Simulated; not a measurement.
Conformers of C5H8O2 (`C=CC(=O)OCC`), each relaxed with PBE0-D4/def2-TZVP. CBS adds the triple-zeta coupled-cluster correction to the MP2 limit.

Not all of them had a frequency check.

Conformer A:

Z-matrix (Å, degrees):
```
C
C 1 1.505
O 1 1.431 2 107.8
H 1 1.093 2 112.1 3 -119.6
H 1 1.093 2 112.1 3 119.7
H 2 1.092 1 109.7 3 179.8
H 2 1.092 1 111.0 3 60.1
H 2 1.092 1 111.0 3 -60.5
C 3 1.340 1 115.6 2 179.3
C 9 1.479 3 110.7 1 -180.0
O 9 1.204 3 123.7 1 0.0
C 10 1.326 9 120.6 3 -180.0
H 10 1.084 9 117.0 3 0.0
H 12 1.085 10 120.1 9 -0.0
H 12 1.083 10 121.6 9 180.0
```

Conformer B:

Cartesian coordinates in Å:
```
C -2.336 -1.308 0.239
C -2.285 0.010 0.091
C -1.037 0.788 -0.047
O -1.018 1.985 -0.183
O 0.065 0.030 -0.006
C 1.304 0.733 -0.136
C 2.415 -0.280 -0.063
H -1.432 -1.904 0.267
H -3.284 -1.823 0.335
H -3.181 0.619 0.060
H 1.305 1.274 -1.085
H 1.374 1.476 0.662
H 2.331 -1.013 -0.866
H 2.400 -0.810 0.892
H 3.379 0.224 -0.159
```

(1) Which is lowest in electronic energy at CCSD(T)/CBS (frozen core, def2 sets), and by how much? (Best estimate.)

(2) Give the energies relative to A (kJ/mol) with PBE-D4/def2-TZVPP, ωB97M-V/def2-TZVPP, HF/def2-TZVPP, MP2/def2-TZVPP, CCSD(T)/def2-TZVPP, MP2/def2-QZVPP, HF/CBS(def2). (Estimate.)

## Answers

(1) Computed: A; B lies 2.1 kJ/mol higher.

(2) Computed: 
```
             level    B
 PBE-D4/def2-TZVPP  3.0
ωB97M-V/def2-TZVPP  2.7
     HF/def2-TZVPP  1.7
    MP2/def2-TZVPP  2.6
CCSD(T)/def2-TZVPP  2.3
    MP2/def2-QZVPP  2.4
      HF/CBS(def2)  1.6
```

Wall-clock times of runs on species here (15 atoms): PBE0-D4/def2-TZVPP single point (2 runs), 1.8 to 14 s each; MP2/def2-QZVPP single point (2 runs), 6 to 16 s each; wB97M-V/def2-TZVPP single point (2 runs), 6.5 to 21 s each; PBE0-D4/def2-TZVP relaxation (2 runs), 17 to 29 s each. They ran on one NVIDIA H100 GPU, with 2 threads of AMD EPYC 7R13. The hosts and some GPUs were shared, so the times are rough. The program was a development build.
